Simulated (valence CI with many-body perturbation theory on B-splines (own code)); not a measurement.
**Forbidden lines of Hs²⁺**

Method: valence CI with perturbative core correlation (CI+MBPT): six valence electrons over a frozen Dirac-Fock core [Rn] 5f14, radial functions for each j: 7 s, 7 p, 8 d, 6 f, 4 g, 1 h, with the one-electron correlation potential Σ1 (screened to all orders), the two-electron term Σ2, the three-electron term Σ3, Breit, model QED; selected single and double excitations, second order for the rest, scaled by the run's own slope (own B-spline code, finite nucleus).

No measured spectrum was set against this ion. As an estimate, terms of the open shell hold to 2 to 4 % of their energy, and close levels can change places; different configurations can be misplaced against each other by 1,000 to 8,000 cm⁻¹. Among the levels kept, up to 2200 cm⁻¹ of a level comes from second order outside the variational space, and about a tenth of that is noise between levels of different J, which matters for small intervals. The lowest computed level is not the ground level that NIST lists (3, for many ions itself from theory). Only levels of the ground parity were solved; by the run's estimate the other parity begins above the list, which can be wrong where configurations are misplaced.

Lines 1 to 50 of 116 in falling wavelength, among levels below 35262 cm⁻¹, chosen from the decays that carry over 1 % of a level's rate. Wavelengths and rates use the calculated energies, so an error of 2000 cm⁻¹ moves a line at 64920 Å by 130 % and its rate by three times that or more. Electric multipoles are in the length gauge, E1 and E2 with the static RPA response of the core. S is in atomic units (e²a₀⁴ for E2 and M2, e²a₀⁶ for E3), for M1 in squared Bohr magnetons. Weak lines are less certain than strong ones. Lines between different terms over intervals too small for the method are left out, as are lines whose strength nearly cancels. Where a level lies close to another of its J and parity, the split of strength between their lines is uncertain. Intervals below about 2000 cm⁻¹, as at the head of this list, are uncertain by tens of per cent. The highest levels of a list are the least certain.

Levels are named by their leading jj configuration (3d3/2^4 stands for four electrons in 3d with j = 3/2), which in mixed levels can hold well under half, so a name can repeat and another be missing. Letters in brackets count levels of one name in rising energy.

```csv
λ vac (Å),Upper,Lower,Type,A (s⁻¹),S (a.u.)
64920,(6d3/2^3 6d5/2^2 7s) J=5 [b],(6d3/2^2 6d5/2^3 7s) J=4,M1,5.04e-02,5.63e+00
63610,(6d3/2^3 6d5/2 7s^2) J=3,(6d3/2^3 6d5/2 7s^2) J=2,M1,9.33e-02,6.23e+00
53620,(6d3/2^3 6d5/2^2 7s) J=5 [a],(6d3/2^3 6d5/2^2 7s) J=4,M1,1.15e-01,7.25e+00
41110,(6d3/2^3 6d5/2^2 7s) J=2 [c],(6d3/2^4 6d5/2^2) J=2,M1,3.35e-01,4.32e+00
37760,(6d3/2^3 6d5/2 7s^2) J=4 [a],(6d3/2^4 6d5/2 7s) J=3,M1,1.80e-01,3.24e+00
34310,(6d3/2^4 6d5/2 7s) J=3,(6d3/2^4 6d5/2 7s) J=2,M1,5.46e-01,5.73e+00
32140,(6d3/2^3 6d5/2^2 7s) J=1 [b],(6d3/2^3 6d5/2^2 7s) J=1 [a],M1,3.67e-01,1.36e+00
29110,(6d3/2^2 6d5/2^3 7s) J=4,(6d3/2^3 6d5/2^2 7s) J=3 [b],M1,1.09e+00,8.93e+00
26550,(6d3/2^3 6d5/2^2 7s) J=3 [b],(6d3/2^3 6d5/2^2 7s) J=2 [a],M1,1.36e+00,6.59e+00
24080,(6d3/2^3 6d5/2^2 7s) J=5 [a],(6d3/2^3 6d5/2 7s^2) J=4 [b],M1,6.20e-01,3.53e+00
23060,(6d3/2^2 6d5/2^3 7s) J=4,(6d3/2^3 6d5/2^2 7s) J=5 [a],M1,6.95e-01,2.85e+00
22900,(6d3/2^3 6d5/2 7s^2) J=4 [b],(6d3/2^3 6d5/2 7s^2) J=4 [a],M1,6.67e-01,2.67e+00
21090,(6d3/2^3 6d5/2^2 7s) J=0,(6d3/2^3 6d5/2^2 7s) J=1 [a],M1,1.86e+00,6.46e-01
20860,(6d3/2^3 6d5/2^2 7s) J=2 [c],(6d3/2^3 6d5/2^2 7s) J=3 [b],M1,3.24e-01,5.45e-01
20590,(6d3/2^3 6d5/2 7s^2) J=4 [b],(6d3/2^3 6d5/2 7s^2) J=3,M1,1.15e-01,3.34e-01
19720,(6d3/2^3 6d5/2 7s^2) J=3,(6d3/2^4 6d5/2 7s) J=2,M1,1.88e-01,3.73e-01
18720,(6d3/2^3 6d5/2 7s^2) J=2,(6d3/2^3 6d5/2 7s^2) J=1,M1,3.05e+00,3.71e+00
18480,(6d3/2^2 6d5/2^2 7s^2) J=3,(6d3/2^3 6d5/2^2 7s) J=4,M1,1.34e+00,2.19e+00
16700,(6d3/2^3 6d5/2^2 7s) J=3 [c],(6d3/2^3 6d5/2^2 7s) J=2 [b],M1,2.76e+00,3.33e+00
16560,(6d3/2^3 6d5/2^2 7s) J=5 [b],(6d3/2^3 6d5/2^2 7s) J=6,M1,1.59e+00,2.95e+00
16320,(6d3/2^4 6d5/2^2) J=2,(6d3/2^3 6d5/2^2 7s) J=2 [a],M1,7.37e-01,5.93e-01
15590,(6d3/2^2 6d5/2^2 7s^2) J=3,(6d3/2^3 6d5/2^2 7s) J=2 [a],M1,1.53e+00,1.51e+00
15160,(6d3/2^3 6d5/2^2 7s) J=2 [c],(6d3/2^3 6d5/2^2 7s) J=1 [a],M1,1.53e+00,9.91e-01
14250,(6d3/2^3 6d5/2 7s^2) J=4 [b],(6d3/2^4 6d5/2 7s) J=3,M1,1.99e+00,1.92e+00
14000,(6d3/2^3 6d5/2^2 7s) J=4,(6d3/2^3 6d5/2 7s^2) J=3,M1,8.48e-01,7.76e-01
13940,(6d3/2^2 6d5/2^2 7s^2) J=4,(6d3/2^3 6d5/2^2 7s) J=3 [b],M1,3.67e-01,3.31e-01
13320,(6d3/2^3 6d5/2^3) J=3,(6d3/2^3 6d5/2^2 7s) J=4,M1,1.52e+00,9.31e-01
12990,(6d3/2^2 6d5/2^2 7s^2) J=3,(6d3/2^3 6d5/2 7s^2) J=4 [b],M1,1.06e+00,6.00e-01
12960,(6d3/2^3 6d5/2^2 7s) J=2 [a],(6d3/2^3 6d5/2 7s^2) J=2,M1,3.55e+00,1.43e+00
12050,(6d3/2^3 6d5/2^2 7s) J=2 [a],(6d3/2^4 6d5/2 7s) J=3,M1,2.28e+00,7.39e-01
11970,(6d3/2^3 6d5/2^2 7s) J=6,(6d3/2^3 6d5/2 7s^2) J=4 [a],E2,2.75e-06,7.83e-03
11780,(6d3/2^2 6d5/2^3 7s) J=4,(6d3/2^3 6d5/2 7s^2) J=4 [b],M1,7.64e-01,4.17e-01
11740,(6d3/2^3 6d5/2^2 7s) J=5 [a],(6d3/2^3 6d5/2 7s^2) J=4 [a],M1,3.24e-01,2.13e-01
11680,(6d3/2^3 6d5/2^2 7s) J=2 [c],(6d3/2^3 6d5/2^2 7s) J=2 [a],M1,4.07e+00,1.20e+00
10750,(6d3/2^3 6d5/2^2 7s) J=4,(6d3/2^4 6d5/2 7s) J=3,M1,5.13e+00,2.13e+00
10620,(6d3/2^3 6d5/2^2 7s) J=3 [b],(6d3/2^3 6d5/2 7s^2) J=4 [a],M1,5.73e-01,1.78e-01
10330,(6d3/2^3 6d5/2^2 7s) J=1 [a],(6d3/2^3 6d5/2 7s^2) J=2,M1,8.88e+00,1.09e+00
10210,(6d3/2^3 6d5/2^3) J=3,(6d3/2^3 6d5/2 7s^2) J=4 [b],M1,1.10e+01,3.03e+00
9972,(6d3/2^3 6d5/2^2 7s) J=5 [b],(6d3/2^3 6d5/2 7s^2) J=4 [b],M1,3.92e-01,1.58e-01
9853,(6d3/2^3 6d5/2 7s^2) J=1,(6d3/2^4 7s^2) J=0,M1,2.99e+01,3.18e+00
9695,(6d3/2^3 6d5/2^2 7s) J=3 [c],(6d3/2^3 6d5/2^2 7s) J=4,M1,3.26e+00,7.72e-01
8916,(6d3/2^3 6d5/2^2 7s) J=2 [a],(6d3/2^4 6d5/2 7s) J=2,M1,2.78e+01,3.65e+00
8904,(6d3/2^2 6d5/2^2 7s^2) J=2,(6d3/2^3 6d5/2^2 7s) J=2 [a],M1,8.36e+00,1.09e+00
8735,(6d3/2^4 6d5/2 7s) J=2,(6d3/2^3 6d5/2^2 7s) J=3 [a],M1,7.25e+00,8.95e-01
8709,(6d3/2^3 6d5/2^2 7s) J=3 [b],(6d3/2^3 6d5/2 7s^2) J=2,M1,6.59e+00,1.13e+00
8287,(6d3/2^3 6d5/2^2 7s) J=3 [b],(6d3/2^4 6d5/2 7s) J=3,M1,1.22e+01,1.80e+00
8178,(6d3/2^2 6d5/2^2 7s^2) J=4,(6d3/2^3 6d5/2 7s^2) J=4 [b],M1,7.85e+00,1.43e+00
8149,(6d3/2^4 6d5/2^2) J=2,(6d3/2^3 6d5/2 7s^2) J=3,M1,4.91e-01,4.93e-02
7964,(6d3/2^2 6d5/2^2 7s^2) J=3,(6d3/2^3 6d5/2 7s^2) J=3,M1,1.88e+01,2.46e+00
7818,(6d3/2^3 6d5/2^2 7s) J=1 [b],(6d3/2^3 6d5/2 7s^2) J=2,M1,1.28e+01,6.80e-01
```

Timing: the run behind this took 35 min on one thread of Intel Xeon at 2.3 GHz. The host was shared with other jobs.
